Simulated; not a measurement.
Input:

Input:
```yaml
crystal:
  periodic: [false, false, false]
  atoms:
    - {symbol: Pt, position_ang: [-0.00000000, -0.00000000, -0.16157079]}
    - {symbol: O, position_ang: [0.00000000, 0.00000000, 1.57531520]}
basis:
  gaussian:
    orbitals: def2-TZVP
hamiltonian:
  xc: {name: HF}
magnetization: {spin_polarized: true, initial_magnetization: 2}
relax: {f_tol: 0.003, max_steps: 100}
```

**Question.** Which total energy does the run end on?

**Answer.** -193.22781 Eh (HF/def2-TZVP). The basis has 71 functions.

The spin state (triplet) was set by rule; other spins were not relaxed. The run ends on the lowest unrestricted solution it found, which has only one of its two unpaired electrons in a π orbital. This is not the ³Σ⁻ ground state of PtO, which has both in π orbitals.
